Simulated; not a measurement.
Values are calculated unless marked as measured or tabulated.
Kinetic energies: the exact non-interacting value of the Kohn-Sham orbitals and orbital-free approximations, as 100 (|E| - |E exact|)/|E exact|, negative where the magnitude is too small. Species: Mg+ [Ne] 3s1; Cl2+ [Ne] 3s2 3p3; Pa38+ [Kr] 4d10 4f7; Hs2+ [Rn] 5f14 6d5 7s1; Rb34+ [He] 2s1. Code: a radial shooting solver on a logarithmic mesh with Libxc functionals. Model: non-relativistic Kohn-Sham, LDA (Slater exchange, Perdew-Wang correlation), spin-polarised, spherical densities, point nucleus. Every spin shell is full or empty, so the densities are truly spherical. Functionals are evaluated on that one density, not self-consistently.

| functional | Mg+ | Cl2+ | Pa38+ | Hs2+ | Rb34+ |
|---|---|---|---|---|---|
| exact (hartree) | 198.278 | 456.472 | 24198.7 | 37537.5 | 1499.24 |
| Thomas-Fermi | -7.95 | -7.18 | -4.59 | -4.18 | -9.96 |
| von Weizsacker | -33.78 | -40.27 | -64.74 | -68.03 | -7.56 |
| TF + vW | +58.27 | +52.55 | +30.67 | +27.79 | +82.48 |
| TF + vW/9 | -0.59 | -0.55 | -0.68 | -0.63 | +0.31 |
| TF + vW/5 | +5.30 | +4.76 | +2.46 | +2.22 | +8.53 |
| LC94 | +0.04 | +0.15 | +0.01 | +0.04 | +0.12 |
| APBEK | +0.18 | +0.28 | +0.03 | +0.05 | +0.07 |
| Perdew 92 | -0.57 | -0.53 | -0.67 | -0.62 | +0.33 |
| Thakkar | -0.07 | -0.08 | -0.80 | -0.85 | +0.29 |
| Pearson | -2.01 | -1.51 | -0.86 | -0.75 | -4.11 |
| LKT | +34.06 | +29.96 | +15.92 | +14.22 | +54.40 |
| PG1 | +27.83 | +24.23 | +12.45 | +11.05 | +47.24 |
| DePristo-Kress | -0.09 | +0.06 | -0.20 | -0.20 | -0.18 |
| Ernzerhof | +0.20 | +0.06 | -0.44 | -0.45 | +3.13 |

Cost: 5 timed runs behind this needed 0.1 to 0.5 s of wall time each (median 0.18 s), on one thread (processor not recorded).
